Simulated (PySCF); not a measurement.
# Computed structure and properties of [TaF4(H2S)]+

System: [TaF4(H2S)]+ (singlet); start: template (C1). Method: PySCF 2.14.0, RKS r2SCAN, Ta def2-SVP with ECP60, F def2-SVP, S def2-SVP, H def2-SVP; non-relativistic Hamiltonian with scalar-relativistic core potentials where named; density fitting; no spin-orbit coupling.

Input of the relaxation:

```python
mol = gto.M(atom='''
Ta     0.00502     0.17407     0.03134
F      0.00502     0.17407     1.82014
F      1.74702     0.17407    -0.37506
F      0.00502     1.91607    -0.37506
F     -1.73698     0.17407    -0.37506
S      0.00502    -2.26053    -0.53666
H     -0.97048    -2.96493     0.06174
H     -0.46838    -2.53923    -1.76306''',
    basis={'Ta': 'def2-SVP', 'F': 'def2-SVP', 'S': 'def2-SVP', 'H': 'def2-SVP'},
    ecp={'Ta': 'def2-SVP'},
    charge=1, spin=0)
mf = dft.RKS(mol, xc='R2SCAN')
mf.grids.atom_grid = (50, 194)
mf = mf.density_fit()  # fitting sets: Ta def2-universal-JKFIT, F def2-universal-JKFIT, S def2-universal-JKFIT, H def2-universal-JKFIT
mf.conv_tol = 1e-08; mf.max_cycle = 55
mf.kernel(dm0)  # dm0: converged density of the start geometry
# quasi-Newton relaxation in Cartesian coordinates to a largest gradient under 0.00045 Eh/bohr, steps kept in the point group
```

Run from Python with OMP_NUM_THREADS=2; the lines above give its settings. Where DIIS fails, smearing, a level shift and second-order steps follow.
It took 3 min on 2 threads of Arm Neoverse V1, with other jobs on the host, from the converged density of the start.

Course of the relaxation:

```csv
step,energy above end (eV),largest force component within the symmetry (eV/Å)
0,1.1000,3.164
1,0.5103,1.883
2,0.3372,1.021
3,0.2193,0.665
4,0.1786,0.227
5,0.1481,0.284
6,0.1097,0.327
7,0.0790,0.253
20,0.0013,0.044
21,0.0006,0.036
22,0.0003,0.028
23,0.0002,0.021
24,0.0001,0.017
25,0.0000,0.021
```
(The steps between are left out.)

Relaxed geometry (C1):

```xyz
8

Ta   -0.0314    0.3285    0.0092
F     0.0166   -0.0922    1.7929
F     1.4766    0.1008   -1.0146
F     0.0112    2.1556    0.1338
F    -1.6591    0.1514   -0.8181
S     0.0821   -2.4255   -0.2061
H    -1.1798   -2.7985    0.1306
H    -0.1249   -2.5723   -1.5396
```

| contact | Å |
| --- | --- |
| Ta1–F2 (F) | 1.833 |
| Ta1–F3 (F) | 1.837 |
| Ta1–F4 (F) | 1.832 |
| Ta1–F5 (F) | 1.834 |
| Ta1–S6 (H2S) | 2.765 |

On the finer grid (75, 302):

The HOMO is -13.63 eV, the LUMO is -9.30 eV and the dipole about the centre of mass is 4.71 D. The set of Mulliken populations of Ta1 outside the core potential is s 2.32, p 6.30, d 2.53, f 0.26. The D3(BJ) dispersion energy (not in the energies) is -0.047 eV.

```csv
atom,Mulliken (e),Löwdin (e),spin (e)
Ta1,1.59,0.52,0.00
F2,-0.22,-0.01,0.00
F3,-0.22,-0.02,0.00
F4,-0.21,0.00,0.00
F5,-0.22,-0.02,0.00
S6,-0.11,0.40,0.00
H7,0.20,0.07,0.00
H8,0.20,0.07,0.00
```

No frequency check is given here.

Taking off one F (charge -1, singlet; the rest: singlet) in vacuum, both parts rigid, costs 19.92 eV; the small basis without counterpoise inflates it. Most of it is the attraction of opposite charges; other ways to part are cheaper, and one spin state was tried for the rest.

Rigid scan of F along the line from its metal, all other atoms held (where the atom bridges, its other bond changes as well):

distance to F2 (Å), energy (eV) and a bar:
```
     1.53      2.829 #############
     1.63      1.045 #####
     1.73      0.219 #
     1.83      0.000 
     1.93      0.156 #
     2.03      0.532 ##
     2.23      1.590 #######
     2.53      3.292 ###############
     2.93      5.168 #######################
     3.43      6.704 ##############################
```

Taking off one H2S (charge 0, singlet; the rest: singlet) in vacuum, both parts rigid, costs 1.78 eV; the small basis without counterpoise inflates it.

Rigid scan of H2S along the line from its metal, all other atoms held (where the atom bridges, its other bond changes as well):

(distance to S6 (Å), energy (eV)): (2.46, 0.332), (2.56, 0.129), (2.66, 0.029), (2.76, 0.000), (2.86, 0.020), (2.96, 0.073), (3.16, 0.231), (3.46, 0.510), (3.86, 0.852), (4.36, 1.170)

One start shape was tried, so this needn't be the lowest isomer.
